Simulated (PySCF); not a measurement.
HCl2OTi (SMILES [OH][Ti+]([Cl])[Cl]), charge +1, singlet, at a GFN2-xTB geometry (such geometries of metal compounds can be far from the true shape) (the multiplicity is a formal guess); HF/pcseg-1 run with PySCF.

Starting point, a job that works:

PySCF was given this input:
```python
from pyscf import gto, scf

mol = gto.Mole()
mol.atom = '''
    Ti    0.12390598    0.11494892    0.56608490
    Cl   -1.28243410   -1.29189440   -0.14479010
    Cl    0.22989792    1.49208641   -1.03198747
    O     1.59064046   -0.61057994    0.82154334
    H     2.44206012   -1.04750071    0.97900448
'''
mol.basis = 'pcseg-1'
mol.charge = 1
mol.verbose = 4
mol.build()

mf = scf.RHF(mol)
mf.kernel()
mf.analyze()
```

It converges to -1842.46249 Eh.

Edit:
```diff
 mol.charge = 1
+mol.max_memory = 4
 mol.build()
```

### Question
What does the program do after this edit?

### Answer
max_memory was typed in GB, but PySCF reads MB. The program accepts it and gives the same energy as the correct input, -1842.46249 Eh, but it runs much slower (42 s against 4.65 s, rough timings on shared cores): the two-electron integrals no longer fit in the allowed memory and are recomputed in every SCF cycle.

Edit:
```diff
-    Cl   -1.28243410   -1.29189440   -0.14479010
+Cl   -0.50894706   -0.51813057    0.24619115
```

### Question
What does the program do after this edit?

### Answer
Atom 2 was placed far too close to atom 1. The run ends without an error, but with the wrong result: -1838.24628 Eh against -1842.46249 Eh for the correct input (4.22 Eh). Signs: nuclear repulsion 489.58 Eh in place of 349.77 Eh.

Edit:
```diff
 '''
-mol.basis = 'pcseg-1'
+mol.basis = 'pcseeg-1'
 mol.charge = 1
```

### Question
What happens when this is run?

### Answer
The basis name is misspelt as pcseeg-1. The program stops before any SCF cycle: `pyscf.lib.exceptions.BasisNotFoundError: pcseeg-1`.
